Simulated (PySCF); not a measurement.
Nuclear quadrupole coupling in `O=CC#CCCF`

C5H5FO.
Cartesian coordinates in Å at the GFN2-xTB level; atoms count from 1:
```xyz
12
C5H5FO angstrom
O      2.9861    1.0500    1.9692
C      2.7655    0.6886    0.8441
C      1.5234    0.1751    0.3667
C      0.4749   -0.2680   -0.0288
C     -0.7982   -0.7708   -0.4918
C     -1.9637    0.0059    0.1251
F     -2.0409    1.2590   -0.4245
H      3.5412    0.7259    0.0519
H     -0.8499   -0.6926   -1.5815
H     -0.8863   -1.8225   -0.2078
H     -2.9177   -0.4884   -0.0878
H     -1.8333    0.1371    1.2039
```

Field gradients from the PBE0/pcSseg-1 density (PySCF, non-relativistic), principal values in atomic units, ordered |Vxx| ≤ |Vyy| ≤ |Vzz|:

```json
{"atom": "O1", "Vxx": "0.5084", "Vyy": "1.6392", "Vzz": "-2.1477"}
```

Q: Find the asymmetry η = (Vxx − Vyy)/Vzz and the couplings χ = eQV/h (234.96 MHz × Q in barn × V in au), with Q(17O) = −0.0256 b.

A: 
```csv
atom,environment,nucleus,η,χzz (MHz),χxx (MHz),χyy (MHz)
O1,aldehyde oxygen,17O,0.53,12.92,-3.06,-9.86
```

The tensor is traceless: Vxx + Vyy + Vzz = 0.

Q: What is Vzz at O1 in SI units (1 au = 9.71736 × 10²¹ V/m²)?

A: -2.1477 au = -20.870 × 10²¹ V/m².

Q: What couplings would deuterons (Q(2H) = 0.00286 b) have in place of the hydrogens, at this geometry?

A: 
```tsv
atom	bonded to	bond length (Å)	Vzz (au)	η	χzz (kHz)
H8	C2	1.109	0.2650	0.03	178
H9	C5	1.094	0.2959	0.03	199
H10	C5	1.093	0.2988	0.03	201
H11	C6	1.095	0.2863	0.07	192
H12	C6	1.095	0.2844	0.06	191
```

The structure is a single GFN2-xTB conformer in the gas phase; no vibrational or solvent corrections. GFN2-xTB bond lengths can be off by several hundredths of an ångström, more for odd bonds, and the gradients follow them. A larger basis could move these couplings by a tenth or more.

Time and hardware: the PBE0/pcSseg-1 NMR shielding run behind this (12 atoms in its input) took 20 s on one thread (processor not recorded).
